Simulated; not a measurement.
Calculated with an electronic-structure code (gas phase, PBE0-D4/def2-TZVP geometries, no zero-point term in ΔE). CCSD(T)/CBS adds triple-zeta CCSD(T) − MP2 to the extrapolated MP2 energy (def2 sets, frozen cores). Functionals use def2-TZVPP. B3LYP here is the variant with VWN-RPA as its local correlation; programs differ in this. For Br, Ge outer-core shells are correlated without core-valence functions, which leaves a few kJ/mol of doubt a bond. Scalar relativity is left out up to krypton. One conformer a species, not always the lowest.

Reaction (redistribution): `O[Si](Cl)(Br)Br` + `C[O][Ge]([F])([F])[F]` → `CO[Si](O)(Cl)Br` + `[F][Ge]([F])([F])[Br]`

`O[Si](Cl)(Br)Br`:

Cartesian coordinates in Å:
```
O 0.113 1.125 0.767
Si 0.114 -0.248 -0.091
Cl -1.118 -1.635 0.743
Br -0.574 0.112 -2.151
Br 2.170 -0.981 -0.085
H -0.705 1.626 0.817
```

`C[O][Ge]([F])([F])[F]`:

```xyz
9

C    -0.107   -0.082    1.422
O     0.780   -0.220    0.315
Ge    0.217    0.045   -1.293
F    -1.036   -1.025   -1.733
F     1.511   -0.180   -2.365
F    -0.402    1.618   -1.518
H     0.478   -0.289    2.318
H    -0.931   -0.798    1.365
H    -0.509    0.932    1.488
```

`CO[Si](O)(Cl)Br`:

Cartesian coordinates in Å:
```
C -0.966 -0.865 1.039
O -0.547 -0.452 -0.247
Si 0.543 0.690 -0.580
O 0.729 0.827 -2.179
Cl -0.059 2.503 0.104
Br 2.455 0.161 0.404
H -0.121 -1.243 1.622
H -1.434 -0.038 1.580
H -1.696 -1.663 0.909
H 1.095 0.079 -2.653
```

`[F][Ge]([F])([F])[Br]`:

```xyz
5

F    -0.929   -0.816   -1.207
Ge   -0.062    0.032   -0.015
F     0.175    1.613   -0.594
F    -1.064    0.142    1.354
Br    1.880   -0.971    0.463
```

Question: Is it downhill or uphill in electronic energy at CCSD(T)/CBS, and by how much? (Estimate.)

Answer: The calculation gave: Downhill: ΔE = -0.59 eV.

Question: What do these levels give: PBE0-D4, B3LYP-D4, ωB97X-V, ωB97M-V, PBE, PBE0, B3LYP, HF/def2-TZVPP, MP2/def2-TZVPP, CCSD(T)/def2-TZVPP, SCS-MP2/def2-QZVPP, MP2/CBS(def2)? (Best estimate.)

Answer: the program gave: PBE0-D4 -0.62, B3LYP-D4 -0.67, ωB97X-V -0.63, ωB97M-V -0.65, PBE -0.60, PBE0 -0.62, B3LYP -0.67, HF/def2-TZVPP -0.69, MP2/def2-TZVPP -0.57, CCSD(T)/def2-TZVPP -0.61, SCS-MP2/def2-QZVPP -0.57, MP2/CBS(def2) -0.56 eV.

Largest T1 diagnostic among the species: 0.012.

In def2-TZVPP, CCSD(T) changes the Hartree–Fock value by +0.08 eV (the triples alone add +0.01 eV) and MP2 changes it by +0.11 eV.

Wall times of runs on species here (5 to 10 atoms): B97M-V/def2-TZVPP single point (3 runs), 3.9 to 41 s each on 2 to 4 threads; wB97M-V/def2-TZVPP single point (4 runs), 7 to 34 s each on 2 to 4 threads, plus one NVIDIA H100 GPU for one of the runs; MP2/def2-QZVPP single point (4 runs), 7.5 s to 1.8 min each on 2 to 4 threads, plus one NVIDIA H100 GPU for 2 of the runs; PBE0-D4/def2-TZVP vibrational analysis (2 runs), 55 s to 1.7 min each on 4 threads. They ran on AMD EPYC 7R13 or Arm Neoverse V1 (where recorded). Some hosts and some GPUs were shared, so the times are rough. The program was a development build.
